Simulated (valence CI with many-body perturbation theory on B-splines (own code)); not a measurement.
**Level structure of Sg⁶⁵⁺**

Calculated by configuration interaction combined with many-body perturbation theory (CI+MBPT): five valence electrons over a frozen Dirac-Fock core [Kr], radial functions for each j: 7 s, 7 p, 8 d, 6 f, 4 g, 1 h, with the one-electron correlation potential Σ1 (screened to all orders), the two-electron term Σ2, the three-electron term Σ3, Breit, model QED; selected single and double excitations, second order for the rest, scaled by the run's own slope (own B-spline code, finite nucleus).

The last digits are not significant, and no measured levels were compared; by estimate large intervals hold to a few tenths of a per cent, small ones and those within an open d or f shell to about a per cent. Excitations out of the core, of the other parity, are not computed and may begin above about 233 eV (a cautious bound); beyond it only levels of the ground parity were kept, without lifetimes.

Levels 1 to 36 of 36, with energies above the lowest level, (4d3/2^4 4d5/2) J=5/2. "Leading %" is the weight of the configuration and term that name the level; weights of strongly mixed levels are sums over their largest components and can fall short. In the jj column 3d3/2^4 stands for four electrons in 3d with j = 3/2.

| No. | Configuration | Term | J | E (Ry) | Leading % | Second component | Leading jj | g |
| --- | --- | --- | --- | --- | --- | --- | --- | --- |
| 1 | 4d5 | 2D | 5/2 | 0.000 | 28 | 21 % 4d5 4P | 4d3/2^4 4d5/2 (99 %) | 1.217 |
| 2 | 4d5 | 6S | 5/2 | 8.083 | 28 | 25 % 4d5 4P | 4d3/2^3 4d5/2^2 (99 %) | 1.311 |
| 3 | 4d5 | 4G | 7/2 | 8.609 | 28 | 26 % 4d5 2F | 4d3/2^3 4d5/2^2 (100 %) | 1.169 |
| 4 | 4d5 | 4D | 3/2 | 8.703 | 37 | 25 % 4d5 4P | 4d3/2^3 4d5/2^2 (100 %) | 1.102 |
| 5 | 4d5 | 2H | 11/2 | 8.710 | 48 | 27 % 4d5 4G | 4d3/2^3 4d5/2^2 (100 %) | 1.086 |
| 6 | 4d5 | 2G | 9/2 | 8.965 | 38 | 23 % 4d5 4F | 4d3/2^3 4d5/2^2 (99 %) | 1.124 |
| 7 | 4d5 | 2D | 5/2 | 9.159 | 42 | 22 % 4d5 2F | 4d3/2^3 4d5/2^2 (99 %) | 1.116 |
| 8 | 4d5 | 2F | 7/2 | 9.339 | 40 | 39 % 4d5 2G | 4d3/2^3 4d5/2^2 (99 %) | 1.051 |
| 9 | 4d5 | 2S | 1/2 | 9.405 | 38 | 30 % 4d5 4P | 4d3/2^3 4d5/2^2 (98 %) | 1.681 |
| 10 | 4d5 | 2D | 3/2 | 10.266 | 68 | 15 % 4d5 4F | 4d3/2^3 4d5/2^2 (99 %) | 0.812 |
| 11 | 4d5 | 6S | 5/2 | 16.622 | 40 | 25 % 4d5 4G | 4d3/2^2 4d5/2^3 (99 %) | 1.347 |
| 12 | 4d5 | 4D | 7/2 | 17.070 | 52 | 43 % 4d5 4G | 4d3/2^2 4d5/2^3 (100 %) | 1.207 |
| 13 | 4d5 | 4G | 11/2 | 17.121 | 52 | 48 % 4d5 2I | 4d3/2^2 4d5/2^3 (100 %) | 1.093 |
| 14 | 4d5 | 4G | 9/2 | 17.197 | 66 | 34 % 4d5 2G | 4d3/2^2 4d5/2^3 (99 %) | 1.141 |
| 15 | 4d5 | 2I | 13/2 | 17.396 | 100 |  | 4d3/2^2 4d5/2^3 (100 %) | 1.066 |
| 16 | 4d5 | 4D | 1/2 | 17.412 | 79 | 19 % 4d5 2S | 4d3/2^2 4d5/2^3 (99 %) | 0.398 |
| 17 | 4d5 | 4P | 3/2 | 17.502 | 54 | 36 % 4d5 4F | 4d3/2^2 4d5/2^3 (99 %) | 1.153 |
| 18 | 4d5 | 2F | 5/2 | 17.534 | 42 | 34 % 4d5 4D | 4d3/2^2 4d5/2^3 (99 %) | 1.018 |
| 19 | 4d5 | 2H | 9/2 | 17.817 | 52 | 47 % 4d5 4F | 4d3/2^2 4d5/2^3 (100 %) | 1.099 |
| 20 | 4d5 | 2G | 7/2 | 17.919 | 61 | 36 % 4d5 2F | 4d3/2^2 4d5/2^3 (100 %) | 0.981 |
| 21 | 4d5 | 2D | 3/2 | 17.988 | 80 | 19 % 4d5 4D | 4d3/2^2 4d5/2^3 (98 %) | 0.866 |
| 22 | 4d5 | 4F | 5/2 | 17.995 | 66 | 26 % 4d5 2D | 4d3/2^2 4d5/2^3 (99 %) | 1.051 |
| 23 | 4d5 | 4P | 1/2 | 18.302 | 52 | 45 % 4d5 2P | 4d3/2^2 4d5/2^3 (98 %) | 1.730 |
| 24 | 4d5 | 2G | 7/2 | 18.337 | 49 | 30 % 4d5 2F | 4d3/2^2 4d5/2^3 (99 %) | 1.025 |
| 25 | 4d5 | 2G | 9/2 | 18.745 | 82 | 9 % 4d5 2H | 4d3/2^2 4d5/2^3 (99 %) | 1.101 |
| 26 | 4d5 | 2P | 3/2 | 19.405 | 74 | 23 % 4d5 2D | 4d3/2^2 4d5/2^3 (99 %) | 1.176 |
| 27 | 4d5 | 2D | 5/2 | 19.651 | 83 | 9 % 4d5 2F | 4d3/2^2 4d5/2^3 (99 %) | 1.173 |
| 28 | 4d5 | 4P | 5/2 | 25.730 | 32 | 24 % 4d5 2F | 4d3/2 4d5/2^4 (99 %) | 1.269 |
| 29 | 4d5 | 2F | 7/2 | 26.204 | 28 | 25 % 4d5 4F | 4d3/2 4d5/2^4 (100 %) | 1.176 |
| 30 | 4d5 | 2H | 11/2 | 26.308 | 52 | 26 % 4d5 2I | 4d3/2 4d5/2^4 (100 %) | 1.075 |
| 31 | 4d5 | 4D | 3/2 | 26.318 | 33 | 26 % 4d5 2D | 4d3/2 4d5/2^4 (99 %) | 1.039 |
| 32 | 4d5 | 2G | 9/2 | 26.592 | 46 | 21 % 4d5 4F | 4d3/2 4d5/2^4 (99 %) | 1.117 |
| 33 | 4d5 | 2D | 5/2 | 26.802 | 52 | 23 % 4d5 2F | 4d3/2 4d5/2^4 (99 %) | 1.108 |
| 34 | 4d5 | 2G | 7/2 | 26.963 | 45 | 38 % 4d5 2F | 4d3/2 4d5/2^4 (99 %) | 1.029 |
| 35 | 4d5 | 2S | 1/2 | 27.181 | 40 | 35 % 4d5 2P | 4d3/2 4d5/2^4 (98 %) | 1.485 |
| 36 | 4d5 | 2D | 3/2 | 28.003 | 72 | 14 % 4d5 2P | 4d3/2 4d5/2^4 (99 %) | 0.840 |

The ionisation energy to 4d4 3P_0 of the next ion comes out as 4538.6 eV (NIST: 4540 ± 30 eV (theoretical)). All 36 levels together are meant to be complete up to 17.099 Ry.

Run time: the run behind this took 3.5 min of wall time on one thread of Intel Xeon at 2.3 GHz. The host was shared with other jobs, which can slow a run.
